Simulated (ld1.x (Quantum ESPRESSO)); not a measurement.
nitrogen (N): TM pseudisation with PBEsol, scalar-relativistic reference atom.

```
Element                 : N
Generator               : ld1.x (Quantum ESPRESSO) 7.5
Type                    : norm-conserving Troullier–Martins (Kleinman–Bylander form)
Functional              : PBEsol
Relativity              : scalar-relativistic
Frozen core             : [He]
Valence charge          : 5
Reference configuration : 2s2 2p3
Partial waves           : 2s (bound): rc 0.30 bohr; 2p (bound): rc 2.25 bohr; 3d channel at -0.05 Ry: rc 2.25 bohr
Local potential         : all-electron potential smoothed inside 2.20 bohr (lloc = -1)
Core correction         : a·sin(br)/r model core inside 0.15 bohr
```

Q: Does the generator finish with these settings?

A: No. ld1.x (Quantum ESPRESSO) 7.5 stopped with "run_pseudo: Errors in PS-KS equation": the pseudo-atom solver did not find the valence states with the expected number of nodes, which is the usual sign of a ghost state. The 2s radius of 0.30 bohr lies inside the outermost node of the all-electron wave at 0.32 bohr. Before that it printed "Warning: n=1, l=0 expected 0 nodes, found 1".

Run time: the calculation behind this lasted 0.76 s of wall time on one thread (processor not recorded).
